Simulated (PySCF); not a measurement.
B(H)3(HNMe2) (C₂H₁₀BN), SMILES B.CNC (of its parts, which are bonded in the computed structure), neutral, multiplicity 1. Coordinates come from a PBE-D3(BJ)/def2-SVP optimisation. The isomer is the one that the SMILES or the coordinates give; other isomers of the formula were not compared.

These are PBE-D3(BJ)/def2-SVP (PySCF) values and carry that method's errors.

Harmonic wavenumbers (cm⁻¹): 186, 247, 255, 336, 362, 412, 664, 844, 881, 924, 1001, 1031, 1094, 1108, 1117, 1131, 1157, 1200, 1236, 1365, 1377, 1394, 1415, 1419, 1421, 1434, 2351, 2430, 2434, 2975, 2979, 3081, 3082, 3114, 3114, 3402. Rotational constants (GHz): 8.063, 7.645, 4.578; symmetry number 1.

Q: Work out the zero-point energy and the ideal-gas rigid-rotor harmonic-oscillator thermochemistry at 298.15 K and 1 atm.

A: ZPE = ½ Σ hcν = ½ × 53970 cm⁻¹ = 322.81 kJ/mol. H − E(el) = 340.99 kJ/mol. Entropy in J/(mol K): translation 159.58, rotation 102.70, vibration 43.74, total 306.03. G − E(el) = 249.75 kJ/mol. Cp = 98.62 J/(mol K).
